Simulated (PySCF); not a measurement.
Species: C8H13N.
Z-matrix (Å and degrees, GFN2-xTB geometry), rows numbered from 1:
```
C 
C   1  1.3272
C   2  1.5041  1  122.20
C   3  1.5289  2  110.66  1   102.85
C   2  1.4755  1  120.70  3   179.69
N   5  1.5096  2  120.51  1  -152.20
C   6  1.2540  5   63.18  2  -107.15
C   7  1.4602  5  145.05  6   178.82
C   8  1.5270  7  111.98  5    19.75
H   1  1.0760  2  121.64  3     1.40
H   1  1.0769  2  121.94  3  -178.52
H   3  1.0940  2  109.79  1  -136.92
H   3  1.0916  2  109.59  1   -18.21
H   4  1.0879  3  110.44  2  -179.93
H   4  1.0874  3  110.05  2   -59.77
H   4  1.0877  3  109.97  2    59.82
H   5  1.0871  2  115.32  1    -6.09
H   8  1.0944  7  109.20  5   143.18
H   8  1.0959  7  107.36  5  -100.92
H   9  1.0875  8  110.46  7   -56.70
H   9  1.0877  8  110.69  7    63.03
H   9  1.0871  8  110.23  7  -176.87
```

Level of theory: PBE0/pcSseg-1 in PySCF (dipole) on a GFN2-xTB geometry, gas phase.

Take the most abundant isotopes and a rigid rotor. The values belong to one conformer with, in the numbering `[CH2:1]=[C:2]([CH2:3][CH3:4])[C@@H:5]1[N:6]=[C:7]1[CH2:8][CH3:9]`, C1–C2–C3–C4 103°, C1–C2–C5–N6 -152°, N6–C7–C8–C9 -162°.

**Question.** Give the principal moments of inertia and the rotational constants in MHz.

**Answer.** Ia = 221.48, Ib = 450.36, Ic = 493.62 u·Å²; 505379 MHz·u·Å²/I gives A = 2282, B = 1122, C = 1024 MHz.

**Question.** Classify the top.

**Answer.** An asymmetric top. Ray's parameter κ = (2B − A − C)/(A − C) = -0.844; −1 is the prolate and +1 the oblate limit.

**Question.** Is it planar, by Δ = Ic − Ia − Ib?

**Answer.** Not planar: Δ = Ic − Ia − Ib = -178.23 u·Å². For a rigid frame Δ = −2 Σ m c², so Σ m c² = 89.11 u·Å² lies off the ab plane: 20.76 from hydrogen and 68.35 from heavier atoms. The atom farthest from that plane is 2.00 Å away.

**Question.** Give the other two planar moments, Paa and Pbb, and the rms extents of the mass along the axes.

**Answer.** Paa = Σ m a² = (Ib + Ic − Ia)/2 = 361.25 and Pbb = Σ m b² = (Ia + Ic − Ib)/2 = 132.37 u·Å². With the mass M = 123.10 u, the rms extents √(P/M) along a, b and c are 1.71, 1.04, 0.85 Å.

**Question.** Where do the levels up to J = 2 lie, in MHz?

**Answer.** Above 0(0,0):
J = 1: 1(0,1) 2146, 1(1,1) 3306, 1(1,0) 3404
J = 2: 2(0,2) 6432, 2(1,2) 7499, 2(1,1) 7794, 2(2,1) 11273, 2(2,0) 11279
The levels of one J sum to (2J + 1)J(J + 1)(A + B + C)/3.

**Question.** Predict some low-J microwave lines.

**Answer.** The dipole components are |μa| = 2.19 D, |μb| = 1.29 D, |μc| = 1.38 D. Intensities carry the squares of the components, which stand as 1.00 : 0.35 : 0.40 (a : b : c). Some lines, for components of 0.1 D or more:

```tsv
type	branch	J(Ka,Kc)	MHz	lower level (cm⁻¹)
c	Q	2(1,2) ← 2(0,2)	1067	0.215
c	Q	1(1,1) ← 1(0,1)	1160	0.072
b	Q	1(1,0) ← 1(0,1)	1258	0.072
b	Q	2(1,1) ← 2(0,2)	1362	0.215
a	R	1(0,1) ← 0(0,0)	2146	0.000
b	R	2(0,2) ← 1(1,1)	3126	0.110
b	R	1(1,1) ← 0(0,0)	3306	0.000
c	R	1(1,0) ← 0(0,0)	3404	0.000
b	Q	2(2,0) ← 2(1,1)	3485	0.260
b	Q	2(2,1) ← 2(1,2)	3774	0.250
a	R	2(1,2) ← 1(1,1)	4194	0.110
a	R	2(0,2) ← 1(0,1)	4286	0.072
b	R	2(1,2) ← 1(0,1)	5353	0.072
c	R	2(1,1) ← 1(0,1)	5648	0.072
b	R	2(2,1) ← 1(1,0)	7869	0.114
c	R	2(2,1) ← 1(1,1)	7968	0.110
b	R	2(2,0) ← 1(1,1)	7974	0.110
```

**Question.** Estimate the classical rotational partition function at 10 K, 25 K and 298.15 K.

**Answer.** Point group C1, symmetry number σ = 1; q = (√π/σ)·√((kT/h)³/(ABC)), k/h = 20836.6 MHz/K: 3290 at 10 K, 13000 at 25 K, 536000 at 298.15 K.

No GFN2-xTB frequencies stand behind this structure, so it isn't proved a minimum. These are rigid-rotor constants of the computed structure; measured ground-state constants (B0) also hold zero-point vibration. A rigid rotor knows nothing of internal rotation, which can split or shift real lines. Quadrupole hyperfine structure (14N) is left out.

The PBE0/pcSseg-1 NMR shielding run behind this (22 atoms in its input) needed 72 s of wall time on one thread (processor not recorded).
